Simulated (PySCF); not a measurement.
[Pb(CH3)3]+ at several levels of theory

Computed with PySCF 2.14.0 (density fitting, no spin-orbit coupling) at the geometry relaxed with B3LYP:

```xyz
13
[Pb(CH3)3]+ (singlet; a saddle point, relaxed within its symmetry)
Pb    0.0000    0.0000   -0.6081
C     2.2515    0.0000   -0.6276
H     2.5526    0.0000   -1.6863
H     2.6000    0.9111   -0.1252
H     2.6000   -0.9112   -0.1252
C    -1.1258    1.9499   -0.6276
H    -1.2763    2.2106   -1.6863
H    -2.0890    1.7961   -0.1252
H    -0.5109    2.7072   -0.1252
C    -1.1258   -1.9499   -0.6276
H    -1.2763   -2.2106   -1.6863
H    -0.5109   -2.7072   -0.1252
H    -2.0891   -1.7961   -0.1252
```

```
 level                                              basis    state  HOMO (eV)  gap (eV)  charge on Pb1 (e)  dipole about the centre of mass (D)  largest force component (eV/Å)
 B3LYP     Pb def2-SVP with ECP60, C def2-SVP, H def2-SVP  singlet     -12.64      5.03               0.75                                 0.13                            0.02
revPBE                                           the same  singlet     -11.78      3.78               0.75                                 0.13                            0.27
 wB97X                                           the same  singlet     -15.06      9.68               0.80                                 0.13                            0.65
  BLYP                                           the same  singlet     -11.62      3.56               0.68                                 0.13                            0.24
 TPSSh                                           the same  singlet     -12.27      4.59               0.79                                 0.13                            0.07
 B3LYP  Pb def2-TZVP with ECP60, C def2-TZVP, H def2-TZVP  singlet     -12.60      4.99               0.92                                 0.10                            0.34
```

Charges are Mulliken's, which hang on the basis. The relaxation used the grid (50, 194), these runs (75, 302) or, all-electron (x2c bases, spin-free X2C Hamiltonian), (99, 590).

Task: What does B3LYP with Pb x2c-SVPall, C x2c-SVPall, H x2c-SVPall give here?

Result: state singlet, HOMO (eV) -12.66, gap (eV) 5.01, charge on Pb1 (e) 0.83, dipole about the centre of mass (D) 0.13, largest force component (eV/Å) 0.15. Time: 56 s on 2 threads of Intel(R) Xeon(R) 6975P-C (Granite Rapids), with other jobs on the host, from free ions and atoms.

In the first row's basis the gap widens with exact exchange: 3.6 to 3.8 eV for BLYP, revPBE (none); 4.6 to 5.0 eV for TPSSh, B3LYP (a fixed share); 9.7 eV for wB97X (rising or full at long range).
